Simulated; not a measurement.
The numbers below are computed, except where a source is named.
All-electron atom: Si+ in [He] 2s2 2p5.5 3s2 3p1 4f0.5 (fractional occupations, a model configuration). Code: a radial shooting solver on a logarithmic mesh with Libxc functionals. Model: scalar-relativistic Kohn-Sham, TASK exchange with Perdew-Wang LDA correlation, spin-polarised, spherical densities, finite nucleus; open shells are filled with parallel spins first; meta-GGA in the generalised Kohn-Sham scheme; Fermi nuclear charge, rms radius 3.1224 fm.

X-ray form factor f0, the Fourier transform of the density (f0(0) = 13):

sin(theta)/lambda (1/angstrom),f0 (electrons)
0.05,12.169
0.1,11.413
0.15,10.409
0.2,9.432
0.25,8.608
0.3,7.946
0.4,6.924
0.5,6.038
0.6,5.188
0.8,3.714
1,2.694
1.25,1.967
1.5,1.599
2,1.264

Cost: the run behind this took 0.99 s of wall time on one thread (processor not recorded).
